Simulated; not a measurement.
All-electron atom: Te XXXVIII in [Ne] 3s2 3p3. All-electron calculation, Dirac Kohn-Sham, PBE, spin-unpolarised, spherical densities, point nucleus; open shells are shared between the two j in proportion to 2j + 1; speed of light set to 13703.6 atomic units (100 times the physical value, a model run). Program: a radial shooting solver on a logarithmic mesh with Libxc functionals.

Normalised radial functions P(r) = r R(r) (large component), r in bohr:

r           2s1/2   2p3/2    3s1/2
0.00134    0.3045  0.0060   0.1524
0.001663   0.3715  0.0092   0.1859
0.002081   0.4545  0.0142   0.2275
0.002582   0.5491  0.0216   0.2748
0.00323    0.6634  0.0332   0.3319
0.004009   0.7891  0.0501   0.3947
0.004976   0.9285  0.0753   0.4641
0.006225   1.0829  0.1141   0.5409
0.007726   1.2332  0.1691   0.6152
0.009589   1.3713  0.2483   0.6827
0.012      1.4800  0.3653   0.7341
0.01489    1.5225  0.5226   0.7505
0.01848    1.4676  0.7346   0.7154
0.02312    1.2650  1.0221   0.6018
0.02869    0.8912  1.3680   0.3985
0.0359     0.2971  1.7877   0.0813
0.04455   -0.4578  2.2208  -0.3119
0.05529   -1.3190  2.6256  -0.7385
0.06917   -2.1794  2.9293  -1.1109
0.08585   -2.7911  3.0166  -1.2613
0.1066    -3.0170  2.8338  -1.0681
0.1333    -2.7635  2.3575  -0.4378
0.1654    -2.1353  1.7139   0.4864
0.2053    -1.3594  1.0505   1.4364
0.2569    -0.6689  0.5067   2.0509
0.3188    -0.2547  0.1923   2.0336
0.3989    -0.0654  0.0499   1.4758
0.495     -0.0115  0.0090   0.7915
0.6144    -0.0012  0.0010   0.2984
0.7686    -0.0001  0.0001   0.0694
0.954     0.0000  0.0000   0.0101

2s1/2: eigenvalue -6608.6 eV, 1 radial node at r = 0.0393 bohr, <r> = 0.124 bohr, 90 % of the charge inside 0.190 bohr. 2p3/2: eigenvalue -6354.0 eV, 0 radial nodes, <r> = 0.106 bohr, 90 % of the charge inside 0.171 bohr. 3s1/2: eigenvalue -2592.3 eV, 2 radial nodes at r = 0.0377, 0.149 bohr, <r> = 0.300 bohr, 90 % of the charge inside 0.433 bohr.

Run time: the calculation behind this needed 0.1 s of wall time on one thread (processor not recorded).
